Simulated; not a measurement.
Si+, configuration [Ne] 3s2 3p1.

All-electron calculation, scalar-relativistic Kohn-Sham, PBE, spin-polarised, spherical densities, point nucleus; open shells are filled with parallel spins first. Program: a radial shooting solver on a logarithmic mesh with Libxc functionals.

Energy parts (eV):
total: -7879.395
kinetic: 7899.478
electron-nucleus: -18694.888
Hartree: 3471.921
exchange-correlation: -555.906

Orbitals (lengths in bohr, moments of r in powers of bohr; r(90%) holds 90 % of the orbital's charge):
| orbital | occ. | eigenvalue (eV) | r(90%) |
|---|---|---|---|
| 1s up | 1 | -1795.598 | 0.199 |
| 1s down | 1 | -1795.506 | 0.199 |
| 2s up | 1 | -148.9886 | 0.895 |
| 2s down | 1 | -148.8837 | 0.895 |
| 2p up | 3 | -105.0794 | 0.903 |
| 2p down | 3 | -104.9411 | 0.903 |
| 3s up | 1 | -19.5030 | 3.09 |
| 3s down | 1 | -18.3927 | 3.10 |
| 3p up | 1 | -12.1148 | 3.75 |
| 3p down | 0 | -11.0130 | 3.83 |
| 3d up | 0 | -3.9148 | 6.57 |

The highest occupied level is 3p up at -12.115 eV. Spin moment in Bohr magnetons: 1. Summed over all electrons, <r^2> = 19.72 bohr^2, which gives a Langevin (diamagnetic) susceptibility term of -15.6 x 10^-6 cm^3/mol. The density falls to 0.001 e/bohr^3 at r = 3.92 bohr.

Time and hardware: the calculation behind this took 0.19 s of wall time on one thread (processor not recorded).
